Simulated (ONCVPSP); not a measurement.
**Plane-wave convergence, ONCV potential for Tm**

| Quantity | Value |
| --- | --- |
| Element | Tm |
| Generator | ONCVPSP 4.0.1 |
| Type | optimised norm-conserving Vanderbilt (ONCV) |
| Functional | PBE |
| Relativity | scalar-relativistic |
| Frozen core | [Kr] |
| Valence charge | 33 |
| Reference configuration | 4d10 4f13 5s2 5p6 6s2 |
| Partial waves | 5s+6s: rc 2.15 bohr, ncon 4, nbas 7, qcut 5 1/bohr, 2 projectors; 5p: rc 1.90 bohr, ncon 4, nbas 8, qcut 8.7 1/bohr, 2 projectors, debl 0.7 Ha; 4d: rc 0.65 bohr, ncon 4, nbas 9, qcut 12.8 1/bohr, 1 projector; 4f: rc 0.65 bohr, ncon 4, nbas 8, qcut 29.5 1/bohr, local |
| Local potential | the f channel |
| Core correction | none |

In the p channel the program set the typed energies aside and used -0.989, 0.250 Ha.

Question: For each optimised wave give the share of its norm inside rc, the residual kinetic energy above qcut (Ha) and the cutoffs (Ha) for errors of 10, 1, 0.1 and 0.01 mHa per electron.

Answer:

```json
{"wave": "5s", "norm inside rc": "0.971", "residual KE": "2.6e-05", "10 mHa": "3.6", "1 mHa": "8.6", "0.1 mHa": "11.2", "0.01 mHa": "22.0"}
{"wave": "6s", "norm inside rc": "0.067", "residual KE": "4.1e-05", "10 mHa": "2.7", "1 mHa": "8.1", "0.1 mHa": "11.4", "0.01 mHa": "22.2"}
{"wave": "5p", "norm inside rc": "0.812", "residual KE": "1.4e-08", "10 mHa": "13.0", "1 mHa": "19.9", "0.1 mHa": "24.9", "0.01 mHa": "28.8"}
{"wave": "p projector 2", "norm inside rc": "0.089", "residual KE": "6.2e-09", "10 mHa": "6.0", "1 mHa": "18.0", "0.1 mHa": "23.8", "0.01 mHa": "28.3"}
{"wave": "4d", "norm inside rc": "0.684", "residual KE": "8.4e-02", "10 mHa": "250.8", "1 mHa": "685.5", "0.1 mHa": "775.9", "0.01 mHa": "1128.8"}
{"wave": "4f", "norm inside rc": "0.472", "residual KE": "1.4e-04", "10 mHa": "273.3", "1 mHa": "323.2", "0.1 mHa": "817.5", "0.01 mHa": "not reached"}
```

The occupied waves need 685 Ha and 818 Ha for 1 and 0.1 mHa. Note: ghosts flagged at negative energy: s at -1704.8 eV, s at -215.1 eV, p at -1243.9 eV; GHOST(+) flagged for p at 184.7 eV. A true bound ghost makes a file unfit for plane-wave use. Tests left out (the all-electron energies of this program are off by 10 to 40 meV for near-neutral 4f atoms).

The ONCVPSP run behind this took 4.3 s (wall time) on one thread (processor not recorded).
